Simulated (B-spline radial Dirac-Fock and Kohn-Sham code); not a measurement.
Photoemission from Es⁴⁺ at 1370 eV, detector at θ = 90°, φ = 0°

System: einsteinium as Es⁴⁺, 1s2 2s2 2p6 3s2 3p6 3d10 4s2 4p6 4d10 4f14 5s2 5p6 5d10 5f9 6s2 6p6. Calculated with an atomic code on a B-spline grid, using Dirac-Hartree-Slater photoionisation with a Latter tail; cross sections with all multipoles, angular parameters from the dipole term and its interference with E2. Thresholds are orbital energies of the model. For linearly polarised light dσ/dΩ = σ/(4π) [1 + β P₂(cos θ) + (δ + γ cos²θ) sin θ cos φ], with θ from the polarisation vector and φ the angle between the beam and the projection of the electron momentum on the plane normal to the polarisation. The dipole factor is 1 + βP₂ and the non-dipole term is the rest of the bracket. Open shells are filled statistically over j.

Input file task.json (cfg lists n, l and occupation; rrms is the nuclear radius in fm):

```json
{"items": [{
  "Z": 99,
  "q": 4,
  "cfg": [[1, 0, 2], [2, 0, 2], [2, 1, 6], [3, 0, 2], [3, 1, 6], [3, 2, 10], [4, 0, 2], [4, 1, 6], [4, 2, 10], [4, 3, 14], [5, 0, 2], [5, 1, 6], [5, 2, 10], [5, 3, 9], [6, 0, 2], [6, 1, 6]],
  "A": 252,
  "rrms": 5.8505,
  "do": "xps",
  "hv": [60, 66.3, 73.7, 100, 108.0, 131.0, 135.0, 200, 201.0, 220.0, 460.0, 565.0, 635.0, 657.0, 678.0, 766.0, 800, 960.0, 1340.0, 1370.0, 1820.0, 3450.0, 3680.0, 5414.7, 6000, 8047.8, 9470.0, 9620.0, 11800.0, 15000]
}]}
```

Command: `python xray2_run.py task.json out`

```csv
subshell,threshold (eV),σ (kb),β,γ,δ,dipole factor,non-dipole term,dσ/dΩ (kb/sr)
4d3/2,1076.4,179,-0.05,0.01,0.214,1.023,+0.214,17.6
4d5/2,1012.0,287,0.42,0.19,0.151,0.792,+0.151,21.6
4f5/2,625.9,541,0.73,-0.06,0.025,0.636,+0.025,28.4
4f7/2,608.0,692,0.77,-0.06,0.027,0.615,+0.027,35.4
5s,480.8,12.3,1.31,0.73,0.005,0.347,+0.005,0.345
5p1/2,404.9,9.72,0.95,0.73,0.011,0.523,+0.011,0.413
5p3/2,311.8,43.3,1.05,0.37,0.016,0.476,+0.016,1.69
5d3/2,199.2,47.1,0.82,0.18,0.008,0.589,+0.008,2.24
5d5/2,185.1,71.0,1.17,0.14,0.005,0.413,+0.005,2.36
5f5/2,60.00,34.6,1.02,0.01,0.030,0.492,+0.030,1.44
5f7/2,57.77,43.6,1.04,0.01,0.033,0.480,+0.033,1.78
6s,109.6,3.07,1.40,0.68,0.003,0.302,+0.003,0.0743
6p1/2,85.56,2.18,1.15,0.71,-0.009,0.423,-0.009,0.0717
6p3/2,68.66,7.97,1.16,0.35,0.003,0.422,+0.003,0.270
```
